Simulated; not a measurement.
Computed with an electronic-structure code on PBE0-D4/def2-TZVP structures; ΔE is electronic, products minus reactants. CCSD(T)/CBS adds triple-zeta CCSD(T) − MP2 to the extrapolated MP2 energy (def2 sets, frozen cores). This one scheme is used for every species. DFT in def2-TZVPP. One conformer a species, not always the lowest.

Consider the ligand exchange at a B–C bond: `CB/C=C/[SiH3]` + `C=N` → `C=NBC` + `C=C[SiH3]`.

(1) Is it downhill or uphill in electronic energy at CCSD(T)/CBS, and by how much? (An estimate is asked.)

(2) What do these levels give: PBE-D4, r2SCAN-D4, MP2/def2-TZVPP, SCS-MP2/def2-QZVPP, HF/CBS(def2), MP2/CBS(def2)? (An estimate is asked.)

Largest T1 diagnostic among the species: 0.014.

Results:

(1) The calculation gave: Downhill: ΔE = -21.4 kcal/mol.

(2) Computed: PBE-D4 -25.2, r2SCAN-D4 -24.7, MP2/def2-TZVPP -21.6, SCS-MP2/def2-QZVPP -21.2, HF/CBS(def2) -20.2, MP2/CBS(def2) -21.7 kcal/mol.

The D4 term adds +0.8 kcal/mol with B3LYP and +0.5 kcal/mol with PBE0; it sums over pairs of atoms, weighted by their polarisabilities, and B3LYP, whose exchange is more repulsive, gets the larger term. From PBE to PBE0 (25 % exact exchange), in def2-TZVPP and without D4, ΔE moves by +1.6 kcal/mol. In def2-TZVPP, CCSD(T) changes the Hartree–Fock value by −1.1 kcal/mol (the triples alone add −0.2 kcal/mol) and MP2 changes it by −1.5 kcal/mol.

B3LYP here is the variant with VWN-RPA as its local correlation; programs differ in this.

Wall times of runs on species here (5 to 14 atoms): PBE-D4/def2-TZVPP single point (4 runs), 1.2 to 4.2 s each on 2 to 4 threads; PBE0-D4/def2-TZVP vibrational analysis (3 runs), 11 to 65 s each on 2 threads. They ran on Arm Neoverse V1 or Intel Xeon 6975P-C (where recorded). Some hosts were shared with other jobs. The program was a development build.
